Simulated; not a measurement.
Sg4+, configuration [Xe] 4f14 5d10 5f14 6p6 6d2 7d2 (not the ground configuration).

All-electron calculation, scalar-relativistic Kohn-Sham, PW91, spin-unpolarised, spherical densities, point nucleus. Program: a radial shooting solver on a logarithmic mesh with Libxc functionals.

Energy parts (eV):
total: -1102740.14
kinetic: 1412128.72
electron-nucleus: -2891078.64
Hartree: 392958.49
exchange-correlation: -16748.71

Orbitals (lengths in bohr, moments of r in powers of bohr):
| orbital | occ. | eigenvalue (eV) | <1/r> |
|---|---|---|---|
| 1s | 2 | -166611.6 | 165.8 |
| 2s | 2 | -33078.90 | 39.04 |
| 2p | 6 | -25665.30 | 29.09 |
| 3s | 2 | -8763.644 | 14.05 |
| 3p | 6 | -6771.388 | 11.35 |
| 3d | 10 | -5443.319 | 10.31 |
| 4s | 2 | -2464.097 | 6.147 |
| 4p | 6 | -1819.216 | 5.115 |
| 4d | 10 | -1313.117 | 4.596 |
| 4f | 14 | -821.6803 | 4.250 |
| 5s | 2 | -646.0816 | 2.879 |
| 5p | 6 | -435.7310 | 2.390 |
| 5d | 10 | -256.7509 | 2.027 |
| 5f | 14 | -91.9720 | 1.554 |
| 6s | 0 | -151.9720 | 1.276 |
| 6p | 6 | -97.7157 | 1.005 |
| 6d | 2 | -53.0287 | 0.7444 |
| 7p | 0 | -34.7230 | 0.4480 |
| 7d | 2 | -22.9278 | 0.3402 |

The highest occupied level is 7d at -22.928 eV. The configuration is held as typed, so some empty levels lie below it. The density falls to 0.001 e/bohr^3 at r = 5.04 bohr. Summed over all electrons, <r^2> = 71.16 bohr^2, which gives a Langevin (diamagnetic) susceptibility term of -56.4 x 10^-6 cm^3/mol.

Timing: the calculation behind this took 0.24 s on one thread (processor not recorded).
